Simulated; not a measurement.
Computed with an electronic-structure code on PBE0-D4/def2-TZVP structures; ΔE is electronic, products minus reactants. CBS: MP2 limit from def2 TZ/QZ plus the TZ coupled-cluster correction, frozen cores. Functionals use def2-TZVPP. HSE06 is defined as in plane-wave codes. For Ga outer-core shells are correlated without core-valence functions, which leaves a few kJ/mol of doubt a bond. Scalar relativity is left out up to krypton. One conformer a species, not always the lowest. Close contacts that the SMILES don't draw, and that count in the energies: Ga···N 2.54 Å in `C[CH](N)[GaH2]`.

Consider the redistribution: `C[SiH]1[SiH2]S1` + `C[CH](N)[GaH2]` → `N[SiH]1[SiH2]S1` + `C[CH](C)[GaH2]`.

Problem. Is it downhill or uphill in electronic energy at CCSD(T)/CBS, and by how much? (An estimate is asked.)

Solution. The calculation gave: Downhill: ΔE = -84.6 kJ/mol.

Problem. What do these levels give: CAM-B3LYP-D4, BLYP, r2SCAN0, HSE06, HF/def2-SVP, SCS-MP2/def2-TZVPP? (An estimate is asked.)

Solution. Computed: CAM-B3LYP-D4 -86.1, BLYP -73.6, r2SCAN0 -81.9, HSE06 -77.2, HF/def2-SVP -95.3, SCS-MP2/def2-TZVPP -90.3 kJ/mol.

Largest T1 diagnostic among the species: 0.014.

Leaving LDA and LC-ωPBE aside and taking each functional with its dispersion term where it has one, the values, not all of them listed here, spread over 23.9 kJ/mol, from BHLYP-D4 to PBE-D4. LDA lies +5.1 kJ/mol from PBE without D4. From PBE to PBE0 (25 % exact exchange), in def2-TZVPP and without D4, ΔE moves by −10.1 kJ/mol.

Wall times of runs on species here (9 to 13 atoms): PBE-D4/def2-TZVPP single point (4 runs), 2.5 to 4.4 s each on 2 to 4 threads; PBE0-D4/def2-TZVP vibrational analysis (4 runs), 2 to 3.4 min each on 2 to 4 threads, plus one NVIDIA H100 GPU for one of the runs. They ran on various AMD EPYC and Arm Neoverse processors. The hosts and some GPUs were shared, so the times are rough. The program was a development build.
